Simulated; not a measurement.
Stretching the Te1–H2 bond in GeH4Te (SMILES [GeH3][TeH]) (multiplicity 1 held, fragments rigid). Energies count from the point at 1.663 Å.
Geometry at that point (charge 0, multiplicity 1):
```xyz
6

Te    -0.099     0.807     0.654
H      0.262     1.871    -0.571
Ge     0.136    -1.217    -0.932
H      1.560    -1.295    -1.503
H     -0.153    -2.451    -0.063
H     -0.883    -1.128    -2.079
```

R- and RO- levels are restricted; in cc, def2 and unpolarised 6-31G sets they are followed outwards from rest. U- levels take the lowest unrestricted solution at each point, which mixes spins at long bonds. Levels need not reach the same state.

Cores are frozen in the correlated methods. Filled d and f shells under p-block atoms count as core.

Run with Gaussian orbitals.  In def2 rows elements past Kr take small-core potentials, without spin–orbit coupling.

### Question
One of these levels gives 4.475 eV for the energy at R = 5.321 Å. Name it.
A) R-PBE/def2-TZVPP
B) R-CCSD(T)/def2-TZVPP
C) R-HF/def2-TZVPP
D) U-SCS-MP2/def2-TZVPP

### Answer
A, R-PBE/def2-TZVPP. The others give 6.923 (R-HF/def2-TZVPP), 3.088 (U-SCS-MP2/def2-TZVPP), 2.672 (R-CCSD(T)/def2-TZVPP). The R-CCSD(T) value is a failure of the method, not the bond's true energy: this far out, coupled cluster on a closed-shell reference breaks down, and here it falls below U-CCSD(T) in the same basis.

Doubts at one or more of the structures used: a restricted determinant that unrestricted orbitals would lower (R-HF/def2-TZVPP, R-PBE/def2-TZVPP, R-CCSD(T)/def2-TZVPP); a spin-contaminated determinant (U-SCS-MP2/def2-TZVPP); other coupled-cluster roots lie near (R-CCSD(T)/def2-TZVPP); T1 above 0.05 (R-CCSD(T)/def2-TZVPP).
